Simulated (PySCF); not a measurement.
# Dipole moment and polarisability of `C=CCC(=C)C(C)=S`

Species: C₇H₁₀S.
Structure used (GFN2-xTB), in Å, numbered top down from 1:
```xyz
18
C7H10S angstrom
C     -1.727    1.505    1.185
C     -1.258    0.273    1.125
C     -0.999   -0.481   -0.147
C      0.398   -1.053   -0.156
C      0.596   -2.357    0.065
C      1.522   -0.152   -0.377
C      1.255    1.252   -0.798
S      3.073   -0.640   -0.169
H     -1.966    2.069    0.297
H     -1.906    2.001    2.124
H     -1.032   -0.274    2.031
H     -1.709   -1.311   -0.205
H     -1.167    0.167   -1.008
H     -0.223   -3.035    0.232
H      1.587   -2.777    0.077
H      0.705    1.270   -1.740
H      2.192    1.787   -0.927
H      0.650    1.762   -0.048
```

Level: PBE0/def2-SVPD (PySCF), static field, nuclei fixed, core orbitals frozen in the response. The polarisability tensor in these axes (au):

```
x   123.57  -7.76  -5.58
y    -7.76 118.39  -1.90
z    -5.58  -1.90  78.47
```

Task: What are the eigenvalues, a third of the trace, and Δα (Δα² = ½Σ(αi − αj)² over the three pairs)?

Result: Principal values 77.58, 113.45 and 129.39 au; mean 106.81 au = 15.83 Å³ = 17.61 × 10⁻⁴⁰ C²·m²/J; Δα = 45.96 au (43 % of the mean).

Task: What is the dipole moment, and where does it point?

Result: (-3.13, 0.32, -0.19) D, 3.15 D in size, pointing from the negative to the positive side. Measured along this direction, the outermost atoms are S8 at the negative end and H9 at the positive end.

Task: Find the Langevin capture rate constant for NO+ (29.998 u) meeting this molecule (126.050 u), k = 2.342 × 10⁻⁹ cm³/s × √(α in Å³ / reduced mass in u).

Result: The reduced mass is 24.23 u, so k = 1.89 × 10⁻⁹ cm³/s. The formula leaves out the permanent dipole, which adds to the capture rate.

Task: Directions of the eigenvectors, and the extent of the frame along each?

Result: Largest value along (0.82, -0.57, -0.07), where the nuclei span 5.74 Å; middle along (0.56, 0.82, -0.13), 5.45 Å; least along (0.13, 0.07, 0.99), 3.53 Å. The response follows the extents in order.

Task: Estimate the molar refractivity from the static electronic polarisability.

Result: Lorentz–Lorenz: R = (4π/3)N_A α = 2.5225 cm³/(mol·Å³) × 15.83 Å³ = 39.9 cm³/mol, in the limit of long wavelengths.

Isolated species at its GFN2-xTB geometry (one conformer only).

These values come from a run that also computed excited states. Time: 56 s wall (grids of density and orbitals included); peak memory 1.0 GiB. Hardware: one thread, Arm Neoverse V1 (aarch64), no GPU (shared host).
